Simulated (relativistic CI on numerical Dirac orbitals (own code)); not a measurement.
Computed by Dirac-Coulomb-Breit CI, separate exchange-only KLI orbitals for each configuration, QED by a radiative potential, unscaled Slater integrals (own radial code, finite nucleus).

The strongest absorption lines from the ground level of an ion, among the configurations computed and to levels below about 5100 eV (vacuum wavelength in Å, gf): 6.9266 (0.002), 6.9460 (0.002), 10.012 (1.6), 10.169 (0.011), 10.208 (1.8), 10.460 (0.014), 10.705 (0.0022), 10.761 (0.44).

**Question.** Which ion is it?
A. Bh⁸³⁺
B. Mc⁹³⁺
C. Mc⁹¹⁺
D. Es⁷⁵⁺

**Answer.** C. Mc⁹¹⁺ has 24 electrons and the ground level 3s²3p⁶3d⁶ ³F4; the strongest line goes to 3s²3p⁵3d⁷ ³F°4. The pattern of lines fixes the number of electrons, and along that sequence the line energies rise steadily with the charge (about as its square where n changes within one kind of shell, about linearly where n is kept but much faster in heavy ions where fine structure, which grows about as Z⁴, sets the gap, and irregularly where shells cross), which fixes Z. Configurations outside the model, such as inner-shell arrays, can give stronger lines. At this charge energies of transitions that change n are usually good to better than 1 %, and those within a shell (Δn = 0) to a few per cent.

LS names give the leading component of a level, which can be under half, so a name can repeat, a term be missing and a line seem to break the LS rules.

Run time: the calculation behind this took 1.2 s on one thread (processor not recorded).
